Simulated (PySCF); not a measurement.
How exact exchange moves a shielding

Molecule: SMILES [F][GeH2][S][SiH3], FGeH$_{5}$SSi.

Geometry:
```
atom   x (Å)   y (Å)   z (Å)
  F1   1.621   1.453  -0.544
 Ge2   1.791  -0.075   0.282
  S3   0.062  -0.261   1.646
 Si4  -1.463   0.333   0.236
  H5   1.771  -1.134  -0.829
  H6   3.074  -0.023   1.119
  H7  -1.558   1.814   0.121
  H8  -2.741  -0.216   0.770
  H9  -1.166  -0.262  -1.101
```

GIAO shieldings (ppm, equivalent atoms averaged) in PySCF 2.14 on the PBE0-D3(BJ)/def2-SVP geometry, basis pcSseg-2, gas phase, non-relativistic:

| functional | exact exchange (%) | σ(F1) | σ(Ge2) | σ(S3) | σ(Si4) |
| --- | --- | --- | --- | --- | --- |
| BLYP | 0 | 359.4 | 1192.0 | 676.7 | 366.2 |
| BP86 | 0 | 361.4 | 1203.3 | 700.3 | 376.9 |
| PBE | 0 | 361.7 | 1215.6 | 705.9 | 379.3 |
| B3LYP | 20 | 379.3 | 1250.8 | 711.8 | 378.7 |
| mPW1PW91 | 25 | 385.1 | 1284.0 | 742.9 | 392.5 |
| BHandHLYP | 50 | 401.9 | 1340.9 | 755.2 | 397.7 |
| HF | 100 | 427.6 | 1490.3 | 820.0 | 433.0 |

(1) Fit each shielding as a line in the percentage of exact exchange.

(2) What does the line predict for PBE0 (25 %), and what does the run give?

## Answers

(1) σ(F1) = 363.4 + 0.68 x (rms 3.5 ppm); σ(Ge2) = 1202.8 + 2.86 x (rms 8.3 ppm); σ(S3) = 695.5 + 1.25 x (rms 10.9 ppm); σ(Si4) = 373.1 + 0.58 x (rms 5.1 ppm). The functionals also differ in their semilocal parts, which the line can't hold; Hartree–Fock has no correlation at all.

(2) σ(F1): 380.4 predicted, 385.4 computed; σ(Ge2): 1274.3 predicted, 1289.9 computed; σ(S3): 726.8 predicted, 746.6 computed; σ(Si4): 387.6 predicted, 394.4 computed ppm.

Wall time of the runs with 9 atoms in the input: HF/pcSseg-2 NMR shielding, 15 s; mPW1PW91/pcSseg-2 NMR shielding, 22 s; PBE0/pcSseg-2 NMR shielding, 22 s; B3LYP/pcSseg-2 NMR shielding, 23 s; PBE/pcSseg-2 NMR shielding, 28 s; BLYP/pcSseg-2 NMR shielding, 28 s; BP86/pcSseg-2 NMR shielding, 28 s. They ran on one thread of Arm Neoverse V2. Each time covers all that its run computed. The hosts were shared with other jobs.
